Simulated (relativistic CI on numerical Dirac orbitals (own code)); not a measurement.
**Energy levels of Cf LXXXI**

Calculated at this level of theory: Dirac-Coulomb-Breit CI, KLI orbitals optimised for each configuration, a model potential for QED, unscaled Slater integrals (own radial code, finite nucleus).

CI space (outside the closed core [Ne]): 3s²3p⁶, 3s²3p⁵3d, 3s3p⁶3d, 3s²3p⁵4s, 3s²3p⁵4p, 3s²3p⁵4d, 3s²3p⁵4f, 3s3p⁶4s, 3p⁶3d², 3p⁵3d³, 3p⁵3d²4s, 3p⁵3d²4p, 3p⁵3d²4d, 3p⁵3d²4f, 3p⁶3d4s, 3p⁵3d4s², 3p⁵3d4s4p, 3p⁵3d4s4d, 3p⁵3d4s4f. Double excitations out of closed p, d and f shells are left out; levels of such configurations are missing from the list, as are those of other unlisted configurations, and high levels can miss mixing partners.

| No. | Configuration | Term | J | E (eV) | % | Next component (%) | Landé g |
| --- | --- | --- | --- | --- | --- | --- | --- |
| 1 | 3s²3p⁶ | ¹S | 0 | 0.00 | 100 |  |  |
| 2 | 3s²3p⁵3d | ³P° | 0 | 343.96 | 100 |  |  |
| 3 | 3s²3p⁵3d | ³P° | 1 | 362.05 | 60 | 36 ³D° | 1.096 |
| 4 | 3s²3p⁵3d | ³F° | 3 | 364.16 | 54 | 39 ¹F° | 1.043 |
| 5 | 3s²3p⁵3d | ³D° | 2 | 371.07 | 53 | 19 ¹D° | 1.045 |
| 6 | 3s²3p⁵3d | ³F° | 4 | 641.20 | 100 |  | 1.226 |
| 7 | 3s²3p⁵3d | ¹D° | 2 | 649.89 | 47 | 42 ³P° | 1.187 |
| 8 | 3s²3p⁵3d | ³D° | 3 | 665.47 | 71 | 27 ¹F° | 1.214 |
| 9 | 3s²3p⁵3d | ¹P° | 1 | 707.75 | 59 | 25 ³P° | 1.021 |
| 10 | 3s²3p⁵3d | ³F° | 2 | 1761.29 | 74 | 21 ¹D° | 0.740 |
| 11 | 3s²3p⁵3d | ³D° | 1 | 1815.90 | 48 | 38 ¹P° | 0.813 |
| 12 | 3s²3p⁵3d | ³P° | 2 | 2051.96 | 47 | 36 ³D° | 1.264 |
| 13 | 3s²3p⁵3d | ³F° | 3 | 2058.94 | 44 | 34 ¹F° | 1.086 |
| 14 | 3s3p⁶3d | ³D | 1 | 2111.82 | 100 |  | 0.477 |
| 15 | 3s3p⁶3d | ³D | 2 | 2122.68 | 65 | 35 ¹D | 1.081 |
| 16 | 3s3p⁶3d | ³D | 3 | 2398.78 | 100 |  | 1.309 |
| 17 | 3s3p⁶3d | ¹D | 2 | 2419.88 | 65 | 35 ³D | 1.037 |
| 18 | 3p⁶3d² | ³F | 2 | 4247.33 | 70 | 26 ¹D | 0.763 |
| 19 | 3p⁶3d² | ³P | 0 | 4284.91 | 64 | 36 ¹S |  |
| 20 | 3s²3p⁵4s | ³P° | 2 | 4465.14 | 100 |  | 1.477 |
| 21 | 3s²3p⁵4s | ¹P° | 1 | 4471.10 | 66 | 34 ³P° | 1.141 |
| 22 | 3p⁶3d² | ³F | 3 | 4528.78 | 100 |  | 1.060 |
| 23 | 3p⁶3d² | ³P | 2 | 4544.55 | 50 | 26 ¹D | 1.149 |
| 24 | 3p⁶3d² | ¹G | 4 | 4548.62 | 77 | 23 ³F | 1.035 |
| 25 | 3p⁶3d² | ³P | 1 | 4553.27 | 100 |  | 1.479 |
| 26 | 3p⁵3d³ | ³D° | 2 | 4597.47 | 28 | 16 ⁵F° | 1.057 |
| 27 | 3s²3p⁵4p | ³P | 1 | 4598.42 | 50 | 31 ³S | 1.483 |
| 28 | 3s²3p⁵4p | ³D | 2 | 4600.44 | 50 | 33 ¹D | 1.142 |
| 29 | 3p⁵3d³ | ³P° | 1 | 4608.16 | 24 | 23 ³D° | 1.024 |
| 30 | 3p⁵3d³ | ³F° | 3 | 4611.49 | 26 | 19 ³G° | 1.041 |

Energies count from the lowest computed level; ° marks odd parity.

The mean weight of the leading LS term, summed over parents, in these 30 levels is 66 %, and that of the leading jj configuration (from the same eigenvectors) 100 %, so jj coupling describes them better and the LS labels are nominal.

At this charge energies of transitions that change n are usually good to better than 1 %, and those within a shell (Δn = 0) to a few per cent.

LS names give the leading component of a level, which can be under half, so a name can repeat, a term be missing and a line seem to break the LS rules.

The calculation behind this took 2.5 s on one thread of Arm Neoverse N1. The host was shared, so the time is rough.
